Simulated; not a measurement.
Geometry optimisation, RKS B3LYP/def2-SVP.

input.yaml

```yaml
crystal:
  periodic: [false, false, false]
  atoms:
    - { symbol: B, position_ang: [-0.5861, 1.0187, -0.4832] }
    - { symbol: C, position_ang: [0.2272, -0.2657, -0.3373] }
    - { symbol: "N", position_ang: [-0.18992, -1.22249, -1.34337] }
    - { symbol: F, position_ang: [1.55544, -0.01887, -0.44344] }
    - { symbol: H, position_ang: [-0.6072, 1.6565, -1.5299] }
    - { symbol: H, position_ang: [-1.3026, 1.4744, 0.3954] }
    - { symbol: H, position_ang: [0.06293, -0.68301, 0.71277] }
    - { symbol: H, position_ang: [0.41672, -2.09138, -1.19718] }
    - { symbol: H, position_ang: [-1.2005, -1.59966, -1.08137] }
basis:
  gaussian: { orbitals: def2-SVP }
hamiltonian:
  xc: b3lyp
relax:
  f_tol: 0.015
  max_steps: 40
output:
  orbitals: {}
```

Launched with:

```bash
$ dft run input.yaml --threads 1 --pin off --max-ram 2048MiB --backend cpu --events-out ev --progress --plain --runs-dir out
```

Question: Where does it end, and by what steps?

Answer: The forces met the threshold. After 39 steps the energy has fallen by 0.761 eV; H5 moved furthest, 0.92 Å.

| step | energy less start (eV) | largest force component (eV/Å) | accepted |
| --- | --- | --- | --- |
| 0 | 0.0000 | 2.487 | yes |
| 2 | -0.3856 | 0.534 | yes |
| 4 | -0.4557 | 0.389 | yes |
| 6 | -0.5423 | 0.150 | yes |
| 8 | -0.5533 | 0.162 | yes |
| 10 | -0.5600 | 0.099 | yes |
| 12 | -0.5713 | 0.064 | yes |
| 14 | -0.5624 | 0.662 | no |
| 16 | -0.5816 | 0.164 | yes |
| 18 | -0.5833 | 0.054 | yes |
| 20 | -0.5850 | 0.203 | yes |
| 22 | -0.5861 | 0.154 | yes |
| 24 | -0.5865 | 0.311 | no |
| 26 | -0.5879 | 0.449 | yes |
| 28 | -0.4795 | 2.907 | no |
| 30 | -0.7007 | 0.949 | yes |
| 32 | -0.7411 | 0.415 | yes |
| 34 | -0.7598 | 0.096 | yes |
| 36 | -0.7605 | 0.017 | yes |
| 38 | -0.7532 | 0.363 | no |
| 39 | -0.7609 | 0.011 | yes |

```xyz
9
Properties=species:S:1:pos:R:3
B -0.646 1.053 -0.425
C 0.208 -0.267 -0.433
N -0.480 -1.459 -0.780
F 1.420 -0.106 -1.149
H -0.183 2.086 -0.834
H -1.736 1.034 0.089
H 0.514 -0.348 0.639
H 0.109 -2.285 -0.677
H -0.829 -1.440 -1.737
```

Whether the end is a true minimum wasn't checked by a vibrational analysis.

The run took 2.3 min on 1 CPU thread of a shared host.
